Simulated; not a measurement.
Problem. Rg, 111 electrons, occupied as [Rn] 5f14 6d10 7p1 (a chosen configuration; the ground configuration is not known). All-electron calculation, Dirac Kohn-Sham, PBE, spin-unpolarised, spherical densities, finite nucleus; open shells fill j = l - 1/2 first; Fermi nuclear charge, rms radius 6.05 fm (estimated from 0.836 A^(1/3) + 0.57 fm). Program: a radial shooting solver on a logarithmic mesh with Libxc functionals. Some entries of the table are withheld. Estimate them.

| orbital | occ. | eigenvalue (Ry) | <r> (bohr) | r(max) (bohr) |
|---|---|---|---|---|
| 1s1/2 | 2 | -13723.18 | 0.009997 | 0.005412 |
| 2s1/2 | 2 | -2775.021 | 0.04099 | 0.03526 |
| 2p1/2 | 2 | -2704.418 | 0.03187 | 0.02312 |
| 2p3/2 | 4 | -1947.462 | 0.04508 | 0.03495 |
| 3s1/2 | 2 | -740.9280 | 0.1085 | 0.1014 |
| 3p1/2 | 2 | -705.9703 | 0.1003 | (1) |
| 3p3/2 | 4 | -523.4248 | 0.1239 | (2) |
| 3d3/2 | 4 | -468.0916 | 0.1056 | 0.08712 |
| 3d5/2 | 6 | -436.5264 | 0.1120 | 0.09276 |
| 4s1/2 | 2 | -209.9693 | 0.2330 | 0.2246 |
| 4p1/2 | 2 | -192.8234 | 0.2284 | 0.2188 |
| 4p3/2 | 4 | -141.0433 | 0.2715 | 0.2609 |
| 4d3/2 | 4 | -114.2246 | 0.2630 | 0.2469 |
| 4d5/2 | 6 | -105.7760 | 0.2745 | 0.2577 |
| 4f5/2 | 6 | -70.55868 | 0.2539 | 0.2110 |
| 4f7/2 | 8 | -68.08386 | 0.2593 | 0.2156 |
| 5s1/2 | 2 | -53.52488 | 0.4622 | 0.4483 |
| 5p1/2 | 2 | (3) | 0.4700 | 0.4525 |
| 5p3/2 | 4 | (4) | 0.5552 | 0.5320 |
| 5d3/2 | 4 | -20.06126 | 0.5888 | 0.5508 |
| 5d5/2 | 6 | -17.97068 | 0.6146 | 0.5734 |
| 6s1/2 | 2 | -9.26297 | 0.9545 | 0.8944 |
| 6p1/2 | 2 | (5) | 1.023 | 0.9411 |
| 5f5/2 | 6 | -4.91035 | 0.7233 | 0.6211 |
| 5f7/2 | 8 | -4.48237 | 0.7411 | 0.6338 |
| 6p3/2 | 4 | (6) | 1.266 | 1.139 |
| 6d3/2 | 4 | -0.68710 | 1.744 | 1.394 |
| 6d5/2 | 6 | -0.48311 | 1.914 | 1.488 |
| 7p1/2 | 1 | -0.22437 | 3.434 | 2.648 |
| 7p3/2 | 0 | -0.07720 | 5.211 | 3.868 |

Solution. 
(1) 3p1/2 r(max) (bohr): 0.09223
(2) 3p3/2 r(max) (bohr): 0.1152
(3) 5p1/2 eigenvalue (Ry): -45.89363
(4) 5p3/2 eigenvalue (Ry): -31.21239
(5) 6p1/2 eigenvalue (Ry): -6.56874
(6) 6p3/2 eigenvalue (Ry): -3.63467

Timing: the calculation behind this needed 0.24 s of wall time on one thread (processor not recorded).
